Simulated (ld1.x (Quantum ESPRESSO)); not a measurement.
**BP86 TM dataset for silver (Ag), scalar-relativistic all-electron reference.**

ld1.x (Quantum ESPRESSO) 7.5 input, shortened:

```
&input
   title='Ag', zed=47., rel=1, dft='BP', iswitch=3,
   config='[Kr] 4d10 5s0.5 5p0.5'
 /
 &inputp
   pseudotype=2, tm=.true., lloc=0,
   nlcc=.true., rcore=0.90
 /
3
4P  2  1   6.00   0.00  0.90  0.90  0.0
4D  3  2  10.00   0.00  1.35  1.35  0.0
4S  1  0   2.00   0.00  0.90  0.90  0.0
 &test
   configts(1)='4s2 4p6 4d10 5s0.5 5p0.5'
 /
```

Occupied shells without a wave of their own: 5p, 5s. They enter only through the test configuration that unscreens the potential, and ld1.x also counts them in the model core charge.

All-electron outer shells of the reference configuration (BP86, scalar-relativistic, ld1.x):

```
shell  level (eV)  outermost node (bohr)  outermost maximum (bohr)
   3p     -558.83                   0.15                      0.32
   3d     -359.78                      –                      0.27
   4s      -96.29                   0.44                      0.82
   4p      -59.79                   0.44                      0.87
   4d       -8.64                   0.43                      1.04
   5s       -5.33                   1.11                      2.46
   5p       -1.41                   1.25                      3.62
```

Results:

| Property | Result |
| --- | --- |
| Cutoffs needed | 160 Ry and 300 Ry (the cutoffs (Ry, on a coarse ladder) from which the occupation-weighted sum of valence levels, in a spherical-Bessel basis at the reference potential, stays within 10 and 1 mRy of its value at 400 Ry) |
| Ghost test | no extra level below or beside the all-electron valence levels (p, d, s, f tested) (spherical-Bessel basis up to 400 Ry, 20 bohr box) |
| Largest excitation error | -817 meV (all-electron minus pseudo) for 4s2 4p6 4d7 5s0 5p0, out of 7 test configurations |

ld1.x takes every shell without a wave as core, so the model core holds the 5p, 5s electrons as well and exchange and correlation see them twice. This cancels in the reference configuration, but the file is broken for other ones, and its errors say nothing about a proper core correction.

Generation and tests took about 2.9 s on one core of a shared server CPU.
